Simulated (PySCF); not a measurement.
## Po⁺ (polonium, charge +1): r2SCAN calculation

Configuration: [Xe] 4f14 5d10 6s2 6p3, high-spin 4S determinant. All numbers are calculated (PySCF 2.14, scalar relativity through the core potential, in aug-cc-pVDZ-PP with ECP60MDF).

| Item | Value |
| --- | --- |
| Total energy | -237.5921 hartree |
| One-electron energy | -405.2099 hartree |
| Hartree (Coulomb) energy | 185.7859 hartree |
| Exchange-correlation energy | -18.1681 hartree |
| ⟨S²⟩ | 3.7531 |
| ⟨L²⟩ | 0.000 |
| Sum of ⟨r⟩ | 31.09 bohr |
| Sum of ⟨r²⟩ | 55.53 bohr² |
| Time after the integrals | 0.32 s of wall time on 1 thread of AMD EPYC 9R45 96-Core Processor (shared host) |

```
shell  electrons  mean orbital energy (eV)  rms radius, mean of both spins (bohr)
 5s α          1                   -183.77                                  0.871
 5s β          1                   -183.48                                  0.871
 5p α          3                   -118.49                                  0.987
 5p β          3                   -118.30                                  0.987
 5d α          5                   -42.605                                   1.26
 5d β          5                   -42.211                                   1.26
 6s α          1                   -26.413                                   2.15
 6s β          1                   -23.734                                   2.15
 6p α          3                   -14.264                                   2.77
```

Energies and moments cover only the electrons outside the core potential. Spin-orbit coupling, which splits the p, d and f shells strongly at this Z, is absent. Spin-orbit coupling is strong in this species (close to jj coupling), so the high-spin LS determinant is a model state, not a physical level.
